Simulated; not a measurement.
Reactions of C₂H₉AlSi, SMILES `[CH3][AlH][SiH2]C`.

Computed with an electronic-structure code on PBE0-D4/def2-TZVP structures; ΔE is electronic, products minus reactants. CBS: MP2 limit from def2 TZ/QZ plus the TZ coupled-cluster correction, frozen cores. This one scheme is used for every species. DFT in def2-TZVPP. B3LYP here is the variant with VWN-RPA as its local correlation; programs differ in this. def2 core potentials past Kr. For Br, Ga, Mg, Te outer-core shells are correlated without core-valence functions, which leaves a few kJ/mol of doubt a bond. Scalar relativity is left out up to krypton. Each species was taken in one conformer, which may not be the lowest.

```json
{"reaction": "`[CH3][AlH][SiH2]C` + `OB(O)[TeH]` → `C[SiH2][Te]B(O)O` + `[CH3][AlH2]`", "B3LYP-D4 (eV)": "-0.72", "CCSD/CBS(def2) (eV)": "-0.77", "CCSD(T)/CBS(def2) (eV)": "-0.77"}
{"reaction": "`[CH3][AlH][SiH2]C` + CH₃OH → `CO[SiH2][AlH][CH3]` + CH₄", "B3LYP-D4 (eV)": "-0.97", "CCSD/CBS(def2) (eV)": "-0.92", "CCSD(T)/CBS(def2) (eV)": "-0.91"}
{"reaction": "`[CH3][AlH][SiH2]C` + `[OH][Mg][F]` → `C[O][Mg][F]` + `[CH3][AlH][SiH3]`", "B3LYP-D4 (eV)": "0.88", "CCSD/CBS(def2) (eV)": "0.95", "CCSD(T)/CBS(def2) (eV)": "0.97"}
{"reaction": "`[CH3][AlH][SiH2]C` + `[SiH3]S` → `[CH3][AlH][S][SiH3]` + `C[SiH3]`", "B3LYP-D4 (eV)": "-1.38", "CCSD/CBS(def2) (eV)": "-1.40", "CCSD(T)/CBS(def2) (eV)": "-1.41"}
{"reaction": "`[CH3][AlH][SiH2]C` + `[OH][Ga]([OH])[Br]` → `C[O][Ga]([OH])[Br]` + `[CH3][AlH][SiH3]`", "B3LYP-D4 (eV)": "0.89", "CCSD/CBS(def2) (eV)": "0.97", "CCSD(T)/CBS(def2) (eV)": "0.98"}
{"reaction": "`[CH3][AlH][SiH2]C` + `[SH][GaH2]` → `C[SiH2][S][GaH2]` + `[CH3][AlH2]`", "B3LYP-D4 (eV)": "-0.68", "CCSD/CBS(def2) (eV)": "-0.70", "CCSD(T)/CBS(def2) (eV)": "-0.70"}
```

Largest T1 diagnostic: 0.013, for `[SH][GaH2]`.

Wall times of runs on species here (4 to 14 atoms): PBE0-D4/def2-TZVPP single point (17 runs), 0.25 to 11 s each on 2 to 4 threads, plus one NVIDIA H100 GPU for one of the runs; PBE0-D4/def2-TZVP vibrational analysis (14 runs), 1.7 s to 9.2 min each on 2 to 4 threads, plus one NVIDIA H100 GPU for 2 of the runs. They ran on various AMD EPYC, Arm Neoverse and Intel Xeon processors (where recorded). Some hosts and some GPUs were shared, and the program was a development build.
